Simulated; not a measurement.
Values are calculated unless marked as measured or tabulated.
All-electron atom: Tc3+ in [Kr] 4d4. Code: a radial shooting solver on a logarithmic mesh with Libxc functionals. Model: scalar-relativistic Kohn-Sham, PBE, spin-unpolarised, spherical densities, point nucleus.

Normalised radial functions P(r) = r R(r), r in bohr:

r              3s      3d       4s
0.005627   0.3672  0.0004   0.1539
0.007505   0.4406  0.0008   0.1846
0.00993    0.5088  0.0018   0.2132
0.01324    0.5615  0.0039   0.2350
0.01767    0.5733  0.0086   0.2396
0.02356    0.5129  0.0185   0.2137
0.03117    0.3523  0.0383   0.1454
0.04158    0.0614  0.0784   0.0222
0.05546   -0.3369  0.1541  -0.1455
0.07397   -0.7449  0.2874  -0.3144
0.09865   -0.9718  0.5011  -0.4004
0.1305    -0.8034  0.7934  -0.3104
0.1741    -0.1309  1.1481  -0.0028
0.2322     0.8404  1.4636   0.4028
0.3097     1.6030  1.6013   0.6204
0.4098     1.7170  1.4664   0.3974
0.5465     1.2227  1.0809  -0.2440
0.729      0.5736  0.6132  -0.9034
0.9722     0.1675  0.2530  -1.1361
1.297      0.0273  0.0696  -0.8671
1.716      0.0023  0.0121  -0.4378
2.288      0.0001  0.0010  -0.1362
3.052      0.0000  0.0000  -0.0241
4.071      0.0000  0.0000  -0.0021
5.386      0.0000  0.0000  -0.0001
7.184      0.0000  0.0000  0.0000
9.582      0.0000  0.0000  0.0000

3s: eigenvalue -549.53 eV, 2 radial nodes at r = 0.0437, 0.181 bohr, <r> = 0.415 bohr, 90 % of the charge inside 0.613 bohr. 3d: eigenvalue -280.79 eV, 0 radial nodes, <r> = 0.399 bohr, 90 % of the charge inside 0.636 bohr. 4s: eigenvalue -103.67 eV, 3 radial nodes at r = 0.0434, 0.174, 0.496 bohr, <r> = 1.05 bohr, 90 % of the charge inside 1.53 bohr.

The calculation behind this took 0.1 s (wall time) on one thread (processor not recorded).
